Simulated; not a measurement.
Reactions of `O=C[SiH2]BO`.

Calculated with an electronic-structure code (gas phase, PBE0-D4/def2-TZVP geometries, no zero-point term in ΔE). CBS: MP2 limit from def2 TZ/QZ plus the TZ coupled-cluster correction, frozen cores. This one scheme is used for every species, atoms too. No spin–orbit coupling; open shells (•) take unrestricted orbitals. Spin–orbit coupling would lower the free atoms: a little for B, C, O, Si. For Br outer-core shells are correlated without core-valence functions, so the limit isn't a true one: a few kJ/mol of doubt a bond, and 10 to 20 or more in all where bonds break to atoms. Scalar relativity is left out up to krypton. One conformer a species, not always the lowest.

Task: Order these by ΔE at CCSD(T)/CBS, lowest first. (An estimate is asked.)
A. `O=C[SiH2]BO` + `F[SiH3]` → `O=C[SiH2][SiH2]F` + `BO`
B. `O=C[SiH2]BO` + `COCCO` → `COCCOC=O` + `OB[SiH3]`
C. `O=C[SiH2]BO` + HBr → `O=C[SiH2]Br` + `BO`
D. `O=C[SiH2]BO` + `[AlH3]` → `OB[SiH2][AlH2]` + `C=O`
E. `O=C[SiH2]BO` + H₂ → `B[SiH2]C=O` + H₂O
F. `O=C[SiH2]BO` + `N[SiH3]` → `O=CN[SiH3]` + `OB[SiH3]`
G. `O=C[SiH2]BO` + BH₃ → `B[SiH2]BO` + `C=O`
H. `O=C[SiH2]BO` → B• + C• + 5 H• + 2 O• + Si•

Result: C (-0.98 eV), F (-0.47 eV), B (-0.36 eV), D (-0.12 eV), A (+0.06 eV), G (+0.15 eV), E (+1.47 eV), H (+39.05 eV).

Largest T1 diagnostic: 0.017, for `O=C[SiH2]BO`.

Wall times of runs on species here (2 to 15 atoms): PBE0-D4/def2-TZVP vibrational analysis (15 runs), 0.15 s to 1.9 min each on 2 to 4 threads; PBE0-D4/def2-TZVP relaxation (19 runs), 0.15 to 95 s each on 2 to 4 threads, plus one NVIDIA H100 GPU for 2 of the runs. They ran on various AMD EPYC, Arm Neoverse and Intel Xeon processors (where recorded). Some hosts and some GPUs were shared, and the program was a development build.
